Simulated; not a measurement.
Cf I, configuration [Xe] 4f14 5d10 5f10 6s1.75 6p6 7s2 6d0.25 (fractional occupations, a model configuration). Calculated with a radial shooting solver on a logarithmic mesh with Libxc functionals: scalar-relativistic Kohn-Sham, LDA (Slater exchange, Perdew-Zunger correlation), spin-polarised, spherical densities, point nucleus; open shells are filled with parallel spins first (spin-orbit coupling, left out, can overturn this in heavy ions).

Local quantities along the radius. ELF = 1/(1 + alpha^2) is the electron localisation function; alpha = (tau - tau_W)/tau_unif compares the Pauli kinetic energy density with that of the uniform gas (summed over spins); s = |grad rho|/(2 (3 pi^2)^(1/3) rho^(4/3)) is the reduced gradient; r v_xc is r times the local exchange-correlation potential of spin up (hartree bohr). tau is taken from the large components.

r (bohr),ELF,alpha,s,r v_xc
0.001596,0.999,0.02688,0.7904,-0.1870
0.001873,0.999,0.03072,0.7516,-0.2086
0.002216,0.999,0.03598,0.7199,-0.2331
0.0026,0.998,0.04266,0.6979,-0.2581
0.003051,0.997,0.05170,0.6835,-0.2846
0.003581,0.996,0.06425,0.6766,-0.3121
0.004236,0.993,0.08322,0.6773,-0.3417
0.004971,0.988,0.1100,0.6852,-0.3699
0.005833,0.978,0.1504,0.6998,-0.3973
0.0069,0.955,0.2172,0.7207,-0.4244
0.008097,0.908,0.3186,0.7423,-0.4478
0.009502,0.814,0.4783,0.7580,-0.4686
0.01115,0.660,0.7172,0.7539,-0.4874
0.01319,0.479,1.043,0.7063,-0.5076
0.01548,0.363,1.325,0.6053,-0.5317
0.01817,0.337,1.403,0.4677,-0.5659
0.02149,0.406,1.209,0.3420,-0.6167
0.02522,0.540,0.9223,0.2856,-0.6776
0.02959,0.671,0.7000,0.2923,-0.7437
0.03473,0.741,0.5917,0.3403,-0.8052
0.04108,0.731,0.6067,0.4098,-0.8549
0.04821,0.629,0.7677,0.4657,-0.8840
0.05657,0.460,1.084,0.4639,-0.9028
0.06692,0.352,1.358,0.3573,-0.9355
0.07853,0.407,1.208,0.2315,-1.002
0.09216,0.571,0.8667,0.2028,-1.095
0.1082,0.690,0.6709,0.2692,-1.179
0.1279,0.671,0.6998,0.3793,-1.221
0.1501,0.494,1.012,0.4452,-1.214
0.1762,0.325,1.442,0.3530,-1.212
0.2084,0.399,1.228,0.1776,-1.287
0.2446,0.614,0.7924,0.1776,-1.407
0.287,0.713,0.6344,0.2945,-1.481
0.3368,0.651,0.7315,0.4461,-1.458
0.3984,0.424,1.165,0.5472,-1.358
0.4676,0.297,1.537,0.4263,-1.295
0.5487,0.444,1.120,0.2681,-1.336
0.6491,0.626,0.7723,0.3033,-1.412
0.7617,0.612,0.7954,0.4085,-1.434
0.8939,0.505,0.9901,0.4869,-1.405
1.049,0.433,1.144,0.5069,-1.360
1.241,0.455,1.095,0.5192,-1.315
1.456,0.503,0.9941,0.5925,-1.261
1.709,0.489,1.022,0.7359,-1.178
2.021,0.376,1.288,0.9324,-1.064
2.372,0.235,1.805,1.093,-0.9499
2.784,0.164,2.259,1.127,-0.8574
3.267,0.200,2.000,1.084,-0.7987
3.864,0.377,1.285,1.169,-0.7554
4.535,0.588,0.8376,1.473,-0.7053
5.322,0.658,0.7211,2.043,-0.6323
6.295,0.510,0.9797,3.086,-0.5310
7.387,0.197,2.020,4.856,-0.4204
8.669,0.028,5.840,8.115,-0.3091
10.17,0.002,21.55,14.33,-0.2102
12.03,0.000,95.38,27.13,-0.1292

On this mesh the ELF has minima near r = 0.018, 0.067, 0.18, 0.47, 1.0, 2.8 bohr, which separate the shells, and maxima near 0.035 (0.74), 0.11 (0.69), 0.29 (0.71), 0.65 (0.63), 1.5 (0.50), 5.3 (0.66).

Cost: the calculation behind this took 0.54 s (wall time) on one thread of Arm Neoverse N1. The host was shared with other jobs, which can slow a run.
